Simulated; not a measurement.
Results of a calculation; reference values are marked as such.
No, configuration [Rn] 5f14 7s2. Level of theory: scalar-relativistic Kohn-Sham, LB94 model potential, spin-unpolarised, spherical densities, finite nucleus; Fermi nuclear charge, rms radius 5.9 fm (estimated from 0.836 A^(1/3) + 0.57 fm) (a radial shooting solver on a logarithmic mesh with Libxc functionals).

Unscreened Slater integrals over Kohn-Sham orbitals (hartree). Empty in this configuration: 6d.

F0(7s,7s): 0.26152
F0(7s,5f): 0.33560
G3(7s,5f): 0.016955
F0(7s,6p): 0.32416
G1(7s,6p): 0.035071
F0(7s,6s): 0.33226
G0(7s,6s): 0.011843
F0(7s,6d): 0.27313
G2(7s,6d): 0.11798
F0(5f,5f): 0.87702
F2(5f,5f): 0.42966
F4(5f,5f): 0.27940
F6(5f,5f): 0.20486
F0(5f,6p): 0.66653
F2(5f,6p): 0.28171
G2(5f,6p): 0.17779
G4(5f,6p): 0.13095
F0(5f,6s): 0.79431
G3(5f,6s): 0.23992
F0(5f,6d): 0.38908
F2(5f,6d): 0.098240
F4(5f,6d): 0.047564
G1(5f,6d): 0.050503
G3(5f,6d): 0.036833
G5(5f,6d): 0.027416
F0(6p,6p): 0.58119
F2(6p,6p): 0.31567
F0(6p,6s): 0.64594
G1(6p,6s): 0.38355
F0(6p,6d): 0.37241
F2(6p,6d): 0.15090
G1(6p,6d): 0.15247
G3(6p,6d): 0.093828
F0(6s,6s): 0.74971
F0(6s,6d): 0.38600
G2(6s,6d): 0.061633
F0(6d,6d): 0.29302
F2(6d,6d): 0.14329
F4(6d,6d): 0.091485

Time and hardware: the calculation behind this needed 5.7 s of wall time on one thread (processor not recorded).
